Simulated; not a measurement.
Input (CCSD(T)/STO-3G):

Input:
```yaml
crystal:
  periodic: [false, false, false]
  atoms:
    - {symbol: C, position_ang: [-2.26163585, 0.00599580, -0.66659812]}
    - {symbol: C, position_ang: [-1.17511488, -0.64352927, -0.18132495]}
    - {symbol: C, position_ang: [0.15782241, -0.30518451, -0.68231791]}
    - {symbol: Cl, position_ang: [1.36016912, 0.48665590, 0.66472698]}
    - {symbol: H, position_ang: [-3.17727422, -0.46858680, -0.24822704]}
    - {symbol: H, position_ang: [-1.17630929, -1.47493574, 0.54328746]}
    - {symbol: H, position_ang: [0.11424523, 0.46980119, -1.44108610]}
    - {symbol: H, position_ang: [0.79003334, -1.14312096, -0.97288706]}
basis:
  gaussian:
    orbitals: STO-3G
total_charge: -1
magnetization: {spin_polarized: false}
correlation: {method: ccsd_t, electrons: outside_noble_gas}
```

End of the output:

```
integrals: 0.00 GiB planned
360 factors; integrals over basis functions are off by at most 2.8e-5 eV
mean field: 0.07 GiB planned
mean field evaluation 1: about -15475.0486 eV, gradient 3.3e1 eV
mean field evaluation 2: about -15475.2121 eV, gradient 3.3e1 eV
mean field evaluation 4: about -15479.3579 eV, gradient 2.7e0 eV
mean field evaluation 8: about -15479.4160 eV, gradient 6.8e-2 eV
mean field evaluation 16: about -15479.2478 eV, gradient 9.9e-1 eV
mean field -15479.41606319 eV, -568.8580479974 hartree, gradient 1.3e-6 eV, S^2 0.000000; 0 other end points of the search recorded, 0 dependent functions left out
8 core orbitals not correlated
reference -15479.41606319 eV, -568.8580479974 hartree; 12, 12 occupied and 8, 8 virtual orbitals, 360 factors
second order -4.27711653 eV of doubles, -0.00000000 eV of singles
coupled cluster: 0.05 GiB planned
cycle   1  -4.99335432 eV  change   -7.2e-1 eV  update   8.6e-2
cycle   2  -5.41662278 eV  change   -4.2e-1 eV  update   3.6e-2
cycle   3  -5.47302226 eV  change   -5.6e-2 eV  update   1.1e-2
cycle   4  -5.47402955 eV  change   -1.0e-3 eV  update   4.7e-3
cycle   5  -5.47147660 eV  change    2.6e-3 eV  update   2.0e-3
cycle   6  -5.47138882 eV  change    8.8e-5 eV  update   9.5e-4
cycle   7  -5.47157895 eV  change   -1.9e-4 eV  update   4.8e-4
cycle   8  -5.47161552 eV  change   -3.7e-5 eV  update   2.5e-4
cycle   9  -5.47168266 eV  change   -6.7e-5 eV  update   1.4e-4
cycle  10  -5.47164995 eV  change    3.3e-5 eV  update   4.3e-5
cycle  11  -5.47164690 eV  change    3.0e-6 eV  update   1.7e-5
perturbative correction -0.10622374 eV, -0.0039036506 hartree
Total energy: -15484.99393384 eV, -569.0630309628 hartree
```

It need not be the lowest isomer of its formula. Whether it binds its extra electron was not tested at this geometry.
